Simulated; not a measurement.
Reactions of C₂H₈BrNOSi, SMILES `CO[Si](C)(N)Br`.

Computed with an electronic-structure code on PBE0-D4/def2-TZVP structures; ΔE is electronic, products minus reactants. CBS: MP2 limit from def2 TZ/QZ plus the TZ coupled-cluster correction, frozen cores. This one scheme is used for every species. For Br, Ga, Mg outer-core shells are correlated without core-valence functions, which leaves a few kJ/mol of doubt a bond. Scalar relativity is left out up to krypton. Each species was taken in one conformer, which may not be the lowest.

Problem. Order these by ΔE at CCSD(T)/CBS, lowest first. (Best estimate.)
A. `CO[Si](C)(N)Br` + `OB(F)Br` → `COB(F)Br` + `C[Si](N)(O)Br`
B. `CO[Si](C)(N)Br` + `NC1O[SiH2]1` → `C[Si@H]1O[C@@H]1N` + `C[Si](N)(O)Br`
C. `CO[Si](C)(N)Br` + `[OH][Al]([OH])[O][SiH3]` → `C[Si](N)(O)Br` + `C[O][Al]([OH])[O][SiH3]`
D. `CO[Si](C)(N)Br` + Cl₂ → `CO[Si](C)(N)Cl` + `ClBr`
E. `CO[Si](C)(N)Br` + `[OH][Ga]([Br])[O][SiH3]` → `CO[Si](C)(N)O` + `[SiH3][O][Ga]([Br])[Br]`
F. `CO[Si](C)(N)Br` + `[CH3][Mg][F]` → `CO[Si](C)(N)F` + `[CH3][Mg][Br]`
G. `CO[Si](C)(N)Br` + `[OH][Al]([F])[F]` → `CO[SiH](N)Br` + `C[O][Al]([F])[F]`
H. `CO[Si](C)(N)Br` + `BCl` → `C[SiH](N)Br` + `COBCl`

Solution. B (-25.7 kcal/mol), F (-18.9 kcal/mol), E (-15.7 kcal/mol), D (-10.2 kcal/mol), H (-7.7 kcal/mol), A (-0.6 kcal/mol), C (+1.9 kcal/mol), G (+28.6 kcal/mol).

Largest T1 diagnostic: 0.014, for `NC1O[SiH2]1`.

Wall times of runs on species here (2 to 15 atoms): PBE0-D4/def2-TZVP relaxation (23 runs), 3 to 49 s each on 2 to 4 threads, plus one NVIDIA H100 GPU for 10 of the runs; PBE0-D4/def2-TZVP vibrational analysis (16 runs), 3.1 s to 2 min each on 2 to 4 threads, plus one NVIDIA H100 GPU for 3 of the runs. They ran on various AMD EPYC and Arm Neoverse processors (where recorded). Some hosts and some GPUs were shared, and the program was a development build.
